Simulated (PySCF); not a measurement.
Computed with TPSSh-D3(BJ)/def2-TZVP // B3LYP-D3(BJ)/def2-SVP run with PySCF 2.14.0. All species are isolated molecules in the gas phase. Excitations are Tamm–Dancoff values on a coarser integration grid. The basis has no diffuse functions, so Rydberg states are missing or too high.

Reference species (SMILES): `c12c(cccc2)nc(cc1)C` (neutral, multiplicity 1).

The T1 excitation (TDA) comes out as 3.10 eV and the S1 excitation (TDA) is 4.12 eV.

Changed species: `Cc1cccc2ncccc12`.

**Question.** Give the shifts of the T1 excitation (TDA) and S1 excitation (TDA).

**Answer.** the T1 excitation (TDA) decreases by 0.14 eV, to 2.96 eV; the S1 excitation (TDA) drops by 0.07 eV, to 4.05 eV.
